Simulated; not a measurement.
A set of 12 reactions (group exchange), with CCSD(T)/CBS values in kJ/mol:

| reaction | ΔE |
| --- | --- |
| `[BH2][SnH2][CH3]` + `CCC(C)CO` → `[BH2][SnH2][OH]` + `CCC(C)CC` | -72.1 |
| `C[Si@@H](O)[Si@H](O)Cl` + `C#CC(C)F` → `C[SiH](O)[SiH2]O` + `C#CC(C)(F)Cl` | 171.0 |
| `CC[Si](F)(F)Cl` + `NCS[SiH3]` → `F[Si](F)([SiH3])Cl` + `CCSCN` | 99.8 |
| `CB(C)C` + GeH₄ → `C[B](C)[GeH3]` + CH₄ | 4.5 |
| `N[SiH](O)O` + CH₄ → `C[SiH](O)O` + NH₃ | 68.5 |
| `CB(O)S` + BH₃ → `BB(C)O` + H₂S | 95.8 |
| `CB(N)N` + `N[SiH2]O[SiH3]` → `C[SiH](N)O[SiH3]` + `NBN` | -11.2 |
| `[Cl][SnH2][Si](Cl)(Cl)Cl` + `C#CO` → `C#[C][SnH2][Cl]` + `O[Si](Cl)(Cl)Cl` | -202.3 |
| `CC[O][AlH2]` + `CCBCC` → `CC[BH][AlH2]` + `CCOCC` | 243.2 |
| `F[BH][AlH2]` + `BCO` → `OC[BH][AlH2]` + `BF` | -11.8 |
| `CO[SiH2]C#N` + `[GaH3]` → `N#C[SiH2][GaH2]` + CH₃OH | 73.8 |
| `B[SiH2]OBF` + `B[SiH2]C` → `B[SiH](C)BF` + `B[SiH2]O` | 177.3 |

Calculated with an electronic-structure code (gas phase, PBE0-D4/def2-TZVP geometries, no zero-point term in ΔE). CCSD(T)/CBS is the MP2 limit (def2-TZVPP, def2-QZVPP) plus CCSD(T) − MP2 in def2-TZVPP, frozen cores. This one scheme is used for every species. Functionals use def2-TZVPP. B3LYP here is the variant with VWN-RPA as its local correlation; programs differ in this. Elements past krypton have def2 core potentials. For Ga, Ge, Sn outer-core shells are correlated without core-valence functions, which leaves a few kJ/mol of doubt a bond. Scalar relativity is left out up to krypton. Each species was taken in one conformer, which may not be the lowest. Close contacts that the SMILES don't draw, and that count in the energies: O···B 1.68 Å in `BCO`.

(1) Give the mean, mean absolute and largest difference (level minus CCSD(T)/CBS, kJ/mol) for: PBE-D4, r2SCAN-D4, B3LYP-D4, ωB97X-V, PBE, r2SCAN, PBE0, MP2/def2-TZVPP, SCS-MP2/def2-TZVPP, CCSD/def2-TZVPP, CCSD(T)/def2-TZVPP, HF/def2-QZVPP, HF/CBS(def2), MP2/CBS(def2). (Estimate.)

The largest T1 diagnostic in the set is 0.014, for `B[SiH](C)BF` (customary mark 0.02).

CCSD(T)/CBS is a level of theory with its own doubt, and the functionals carry their triple-zeta basis error, so these figures describe this set and don't rank the functionals.

Answers

(1) The calculation gave: 
| level | mean | mean absolute | largest |
| --- | --- | --- | --- |
| PBE-D4 | -2.7 | 13.2 | 49.2 |
| r2SCAN-D4 | 1.3 | 3.3 | 18.8 |
| B3LYP-D4 | 1.5 | 4.1 | 25.8 |
| ωB97X-V | 0.8 | 3.7 | 14.0 |
| PBE | -2.4 | 12.8 | 45.6 |
| r2SCAN | 1.4 | 3.3 | 17.6 |
| PBE0 | 0.0 | 8.0 | 32.5 |
| MP2/def2-TZVPP | 3.3 | 5.6 | 12.4 |
| SCS-MP2/def2-TZVPP | 2.6 | 5.5 | -13.9 |
| CCSD/def2-TZVPP | 0.9 | 2.9 | -7.8 |
| CCSD(T)/def2-TZVPP | 0.2 | 2.3 | -5.9 |
| HF/def2-QZVPP | 5.9 | 13.3 | 28.2 |
| HF/CBS(def2) | 6.0 | 13.4 | 28.3 |
| MP2/CBS(def2) | 3.1 | 5.1 | 15.1 |

Wall-clock times of runs on species here (3 to 20 atoms): PBE-D4/def2-TZVPP single point (47 runs), 0.2 to 16 s each on 2 to 4 threads, plus one NVIDIA H100 GPU for 5 of the runs; r2SCAN-D4/def2-TZVPP single point (47 runs), 0.45 to 15 s each on 2 to 4 threads, plus one NVIDIA H100 GPU for 5 of the runs; MP2/def2-QZVPP single point (35 runs), 3.5 s to 1.7 min each on 2 to 4 threads, plus one NVIDIA H100 GPU for 4 of the runs; PBE0-D4/def2-TZVP vibrational analysis (37 runs), 1.7 s to 6.5 min each on 2 to 4 threads. They ran on various AMD EPYC, Arm Neoverse and Intel Xeon processors (where recorded). Some hosts and some GPUs were shared with other jobs. The program was a development build.
